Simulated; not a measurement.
The numbers below are computed, except where a source is named.
All-electron atom: neutral francium in [Xe] 4f14 5d10 6s1 6p6 7s1 6d1 (not the ground configuration). Level of theory: scalar-relativistic Kohn-Sham, PBE, spin-polarised, spherical densities, point nucleus; open shells are filled with parallel spins first (spin-orbit coupling, left out, can overturn this in heavy ions) (a radial shooting solver on a logarithmic mesh with Libxc functionals).

Unscreened Slater integrals over Kohn-Sham orbitals (cm^-1). They are taken over the spin-up orbitals. Empty in this configuration: 7p.

integral    value
F0(6d,6d)   45431
F2(6d,6d)   22613
F4(6d,6d)   14539
F0(6d,7s)   42730
G2(6d,7s)   19022
F0(6d,6p)   57355
F2(6d,6p)   22546
G1(6d,6p)   21515
G3(6d,6p)   13296
F0(6d,6s)   59116
G2(6d,6s)  8933.6
F0(6d,7p)   32822
F2(6d,7p)   13612
G1(6d,7p)   12139
G3(6d,7p)  8089.0
F0(7s,7s)   41085
F0(7s,6p)   50667
G1(7s,6p)  4998.1
F0(7s,6s)   51838
G0(7s,6s)  1974.2
F0(7s,7p)   32359
G1(7s,7p)   16924
F0(6p,6p)   90859
F2(6p,6p)   49417
F0(6p,6s)  100000
G1(6p,6s)   61954
F0(6p,7p)   35918
F2(6p,7p)  7174.7
G0(6p,7p)  1237.0
G2(6p,7p)  1673.0
F0(6s,6s)  113890
F0(6s,7p)   36441
G1(6s,7p)  2207.6
F0(7p,7p)   27945
F2(7p,7p)   14935

Derived for the open shells (J is the average intra-shell exchange parameter used in DFT+U). 6d: Racah B = F2/49 - 5 F4/441 = 296.6 cm^-1, C = 35 F4/441 = 1154 cm^-1, C/B = 3.89, F4/F2 = 0.643, J = (F2 + F4)/14 = 2654 cm^-1.

The calculation behind this took 0.41 s (wall time) on one thread (processor not recorded).
